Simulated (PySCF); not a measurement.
Series: cubes and dodecahedra that hold an electron or an anion. All species are isolated molecules in the gas phase. Each species was relaxed from one start; no search for lower structures was made at this level. Strings in code marks are SMILES.

The numbers are results of B3LYP-D3(BJ)/def2-SVP // PBE-D3(BJ)/def2-SVP run with PySCF, not measurements. All candidates: neutral, multiplicity 1. B3LYP has the VWN-RPA correlation part, as in Gaussian. Excitations are Tamm–Dancoff values on a coarser integration grid. The basis has no diffuse functions, so Rydberg states are missing or too high.

| Property | Result |
|---|---|
| LUMO | -3.48 eV |
| electron reorganisation energy (four-point) | 1.729 eV |
| S1 excitation (TDA) | 2.48 eV |

Q: Identify which member has these values.
A) Si8Cl8 cube `Cl[Si]12[Si]3(Cl)[Si]4(Cl)[Si]1(Cl)[Si]1(Cl)[Si]2(Cl)[Si]3(Cl)[Si]41Cl`
B) perfluorooctasilacubane Si8F8 `F[Si]12[Si]3(F)[Si]4(F)[Si]1(F)[Si]1(F)[Si]2(F)[Si]3(F)[Si]41F`
C) Ge8F8 cube `[F][Ge]12[Ge]3([F])[Ge]4([F])[Ge]1([F])[Ge]1([F])[Ge]2([F])[Ge]3([F])[Ge]41[F]`

A: B, perfluorooctasilacubane Si8F8 `F[Si]12[Si]3(F)[Si]4(F)[Si]1(F)[Si]1(F)[Si]2(F)[Si]3(F)[Si]41F`. The others give Si8Cl8 cube `Cl[Si]12[Si]3(Cl)[Si]4(Cl)[Si]1(Cl)[Si]1(Cl)[Si]2(Cl)[Si]3(Cl)[Si]41Cl`: -3.32 eV, 1.317 eV, 2.29 eV; Ge8F8 cube `[F][Ge]12[Ge]3([F])[Ge]4([F])[Ge]1([F])[Ge]1([F])[Ge]2([F])[Ge]3([F])[Ge]41[F]`: -4.29 eV, 1.737 eV, 2.02 eV
